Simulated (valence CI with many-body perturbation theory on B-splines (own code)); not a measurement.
**Cn³⁹⁺: what each term of the Hamiltonian does**

Computed by configuration interaction combined with many-body perturbation theory (CI+MBPT): five valence electrons over a frozen Dirac-Fock core [Xe] 4f14, a basis of 7 s, 7 p, 8 d, 6 f, 4 g, 1 h functions for each j, with the one-electron correlation potential Σ1 (screened to all orders), the two-electron term Σ2, the three-electron term Σ3, Breit, model QED; selected single and double excitations, second order for the rest (own B-spline code, finite nucleus).

The last digits are not significant, and no measured levels were compared; by estimate large intervals hold to a few tenths of a per cent, small ones and those within an open d or f shell to about a per cent. The list stops below the first excitations out of the core. Only levels of the ground parity were solved; by the run's estimate the other parity begins above the list, which can be wrong where configurations are misplaced. The start configuration was taken from a lighter ion of the sequence.

Each rung adds one term. CI alone is the Dirac-Coulomb CI over the frozen core; QED comes last and gives the full result, which names the levels. Energies are above (5d3/2^4 5d5/2) J=5/2 on the same rung, in cm⁻¹.

Levels are named by their leading jj configuration (3d3/2^4 stands for four electrons in 3d with j = 3/2), which in mixed levels can hold well under half, so a name can repeat and another be missing. Letters in brackets count levels of one name in rising energy.

```
                      Level  CI alone     Σ1     Σ2     Σ3   Breit    QED    Full
(5d3/2^3 5d5/2^2) J=5/2 [a]    280716  +2298  +2149   +526   -4084   +661  282266
(5d3/2^3 5d5/2^2) J=7/2 [a]    312771  +2301   +611    -76   -4259   +657  312006
(5d3/2^3 5d5/2^2) J=3/2 [a]    315588  +2296  +1820   -289   -3917   +655  316154
   (5d3/2^3 5d5/2^2) J=11/2    322251  +2318   -767    -57   -4784   +654  319614
    (5d3/2^3 5d5/2^2) J=9/2    333772  +2325   -614   -256   -4518   +660  331369
(5d3/2^3 5d5/2^2) J=5/2 [b]    341918  +2329   +461   -534   -4338   +663  340499
(5d3/2^3 5d5/2^2) J=7/2 [b]    353708  +2327   -603   -821   -4319   +660  350953
    (5d3/2^3 5d5/2^2) J=1/2    352365  +2360   +775   -820   -4046   +669  351303
(5d3/2^3 5d5/2^2) J=3/2 [b]    399093  +2363  +1430  -1563   -3933   +670  398060
(5d3/2^2 5d5/2^3) J=5/2 [a]    588541  +4570  +4231   +241   -8034  +1314  590864
(5d3/2^2 5d5/2^3) J=7/2 [a]    615012  +4601  +2569   -173   -8336  +1318  614991
   (5d3/2^2 5d5/2^3) J=11/2    621694  +4616  +1223    -57   -8880  +1314  619910
(5d3/2^2 5d5/2^3) J=9/2 [a]    624246  +4608  +1810   -309   -8604  +1313  623063
(5d3/2^2 5d5/2^3) J=1/2 [a]    631367  +4608  +3179   -625   -8006  +1315  631839
   (5d3/2^2 5d5/2^3) J=13/2    640029  +4633    -41   -255   -9232  +1314  636448
(5d3/2^2 5d5/2^3) J=3/2 [a]    636129  +4589  +5109   -771   -8044  +1315  638328
(5d3/2^2 5d5/2^3) J=5/2 [b]    640409  +4608  +2732   -703   -8270  +1319  640095
(5d3/2^2 5d5/2^3) J=9/2 [b]    657625  +4608  +2878   -822   -8524  +1315  657080
(5d3/2^2 5d5/2^3) J=7/2 [b]    663968  +4626  +1468  -1095   -8591  +1320  661696
(5d3/2^2 5d5/2^3) J=5/2 [c]    664262  +4604  +3523  -1114   -8078  +1319  664517
(5d3/2^2 5d5/2^3) J=3/2 [b]    666726  +4602  +2064  -1652   -8296  +1312  664756
(5d3/2^2 5d5/2^3) J=1/2 [b]    681039  +4602  +3557  -1783   -8049  +1315  680681
(5d3/2^2 5d5/2^3) J=7/2 [c]    685467  +4620  +2672  -1530   -8424  +1321  684126
(5d3/2^2 5d5/2^3) J=9/2 [c]    709079  +4637   +787  -1697   -8527  +1317  705597
(5d3/2^2 5d5/2^3) J=3/2 [c]    742621  +4632   +811  -2549   -8048  +1317  738784
(5d3/2^2 5d5/2^3) J=5/2 [d]    755327  +4645  +1581  -2544   -8075  +1327  752261
  (5d3/2 5d5/2^4) J=5/2 [a]    927014  +6863  +7507   -778  -12148  +1977  930435
  (5d3/2 5d5/2^4) J=7/2 [a]    954216  +6896  +6152  -1119  -12422  +1977  955699
  (5d3/2 5d5/2^4) J=3/2 [a]    958379  +6883  +7273  -1336  -12127  +1974  961045
     (5d3/2 5d5/2^4) J=11/2    963932  +6913  +4676   -964  -12953  +1976  963579
      (5d3/2 5d5/2^4) J=9/2    978109  +6903  +4536  -1498  -12631  +1975  977394
```

The middle columns are the shifts that each term adds.

(1) How does the ionisation energy move along the ladder, and which term matters most?

## Answers

(1) CI alone 1402.4, + Σ1 1404.8, + Σ2 1407.4, + Σ3 1407.4, + Breit 1406.7, + QED 1406.7 eV. The largest step is Σ2, 2.6 eV.

The run behind this took 4.3 min on one thread of Arm Neoverse V2. The host was shared with other jobs, which can slow a run.
